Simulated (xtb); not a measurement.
C3H8BN, SMILES C=CB(C)N. All values are semi-empirical tight-binding results from xtb (GFN2-xTB unless named), good for trends rather than for accurate numbers. Coordinates come from a GFN2-xTB optimisation. This is a generated structure with no PubChem entry under its InChIKey; it may be hypothetical. Other conformers were not sampled.

```
Quantity                                              Result
---------------------------------------------  -------------
orbital gap                                          4.46 eV
dipole moment                                         1.63 D
zero-point energy                              68.0 kcal/mol
G − E(el) at 298.15 K (modified RRHO)          48.9 kcal/mol
static polarisability (D4 model)                  59.2 bohr³
solvation energy, GFN2-xTB/ALPB(water)         -2.8 kcal/mol
solvation energy, GFN2-xTB/ALPB(acetonitrile)  -4.9 kcal/mol
```

Q: Give the IR lines (harmonic; lines under 4 % of the strongest left out, lines within 3 cm⁻¹ merged). (Estimate from the structure and the level; the computed values follow.)

A: ν (cm⁻¹): 601 (vs), 629 (m), 832 (w), 865 (m), 875 (w), 920 (w), 1022 (w), 1044 (w), 1158 (vs), 1300 (w), 1382 (s), 1396 (m), 1430 (w), 1541 (s), 1669 (w), 3013 (m), 3017 (m), 3024 (s), 3031 (m), 3066 (m), 3081 (s) (against the strongest line: vs over 80 %, s over 45 %, m over 15 %, w over 4 %, vw less)
